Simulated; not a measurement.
Reactions of CH3F3OSi, SMILES `FC(F)(F)O[SiH3]`.

Gas-phase electronic energies from the program, PBE0-D4/def2-TZVP geometries. CCSD(T)/CBS is the MP2 limit (def2-TZVPP, def2-QZVPP) plus CCSD(T) − MP2 in def2-TZVPP, frozen cores. This one scheme is used for every species. Functionals use def2-TZVPP. def2 core potentials past Kr. For Ga, Sn outer-core shells are correlated without core-valence functions, which leaves a few kJ/mol of doubt a bond. Scalar relativity is left out up to krypton. Each species was taken in one conformer, which may not be the lowest.

```json
{"reaction": "`FC(F)(F)O[SiH3]` + `[NH2][GaH][OH]` → `[NH2][GaH][O][SiH3]` + `OC(F)(F)F`", "ωB97M-V (kcal/mol)": "-4.9"}
{"reaction": "`FC(F)(F)O[SiH3]` + `OCF` → `FCOC(F)(F)F` + `O[SiH3]`", "ωB97M-V (kcal/mol)": "2.4"}
{"reaction": "`FC(F)(F)O[SiH3]` + `[OH][SnH2][F]` → `[F][SnH2][O]C(F)(F)F` + `O[SiH3]`", "ωB97M-V (kcal/mol)": "-3.6"}
{"reaction": "`FC(F)(F)O[SiH3]` + `O[SiH2][SiH3]` → `[SiH3]O[SiH2][SiH3]` + `OC(F)(F)F`", "ωB97M-V (kcal/mol)": "-4.8"}
{"reaction": "`FC(F)(F)O[SiH3]` + `[F][AlH][SH]` → `[F][AlH][S][SiH3]` + `OC(F)(F)F`", "ωB97M-V (kcal/mol)": "5.8"}
{"reaction": "`FC(F)(F)O[SiH3]` + `N=C1C[SiH2]1` → `[SiH3]/N=C1\\C[SiH2]1` + `OC(F)(F)F`", "ωB97M-V (kcal/mol)": "12.0"}
{"reaction": "`FC(F)(F)O[SiH3]` + `[SiH3]C#CS` → `[SiH3]C#CS[SiH3]` + `OC(F)(F)F`", "ωB97M-V (kcal/mol)": "5.9"}
{"reaction": "`FC(F)(F)O[SiH3]` + `[OH][SnH2][OH]` → `[OH][SnH2][O][SiH3]` + `OC(F)(F)F`", "ωB97M-V (kcal/mol)": "-4.4"}
```

**Question.** Give the CCSD(T)/CBS values in the same order. (An estimate is asked.)

**Answer.** The calculation gave: -5.0, 2.3, -3.5, -5.1, 5.6, 12.0, 5.5, -4.9 kcal/mol.

Largest T1 diagnostic: 0.014, for `[SiH3]/N=C1\C[SiH2]1`.

Wall times of runs on species here (5 to 12 atoms): PBE0-D4/def2-TZVPP single point (19 runs), 0.9 to 6.5 s each on 2 to 4 threads; wB97M-V/def2-TZVPP single point (19 runs), 3.1 to 20 s each on 2 to 4 threads; CCSD(T)/def2-TZVPP single point (19 runs), 2.4 s to 5 min each on 2 to 4 threads, plus one NVIDIA H100 GPU for 3 of the runs; CCSD(T)/def2-QZVPP single point, 4.3 min on 2 threads. They ran on various AMD EPYC, Arm Neoverse and Intel Xeon processors (where recorded). Some hosts and some GPUs were shared with other jobs. The program was a development build.
